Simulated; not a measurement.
Values are calculated unless marked as measured or tabulated.
Pu27+, configuration [Kr] 4d10 4f14 5s2 5p5. Level of theory: Dirac Kohn-Sham, RPBE, spin-unpolarised, spherical densities, finite nucleus; open shells fill j = l - 1/2 first; Fermi nuclear charge, rms radius 5.8948 fm (a radial shooting solver on a logarithmic mesh with Libxc functionals).

Normalised radial functions P(r) = r R(r) (large component), r in bohr:

r,4f5/2,5s1/2
0.0006953,0.0000,0.1367
0.001029,0.0000,0.1751
0.001523,0.0000,0.2196
0.002254,0.0000,0.2665
0.003362,0.0000,0.3079
0.004976,0.0000,0.3246
0.007364,0.0002,0.2898
0.0109,0.0007,0.1691
0.01613,0.0027,-0.0562
0.02406,0.0105,-0.3408
0.03561,0.0369,-0.4848
0.0527,0.1186,-0.2265
0.07799,0.3327,0.4057
0.1154,0.7735,0.6485
0.1708,1.3963,-0.2220
0.2548,1.8201,-0.9597
0.3771,1.5518,0.2479
0.5582,0.7795,1.5722
0.826,0.1872,0.9782
1.222,0.0149,0.1561
1.824,0.0002,0.0040

4f5/2: eigenvalue -1108.5 eV, 0 radial nodes, <r> = 0.329 bohr, 90 % of the charge inside 0.506 bohr. 5s1/2: eigenvalue -974.52 eV, 4 radial nodes at r = 0.0148, 0.0614, 0.159, 0.358 bohr, <r> = 0.603 bohr, 90 % of the charge inside 0.842 bohr.

The calculation behind this needed 0.14 s (wall time) on one thread (processor not recorded).
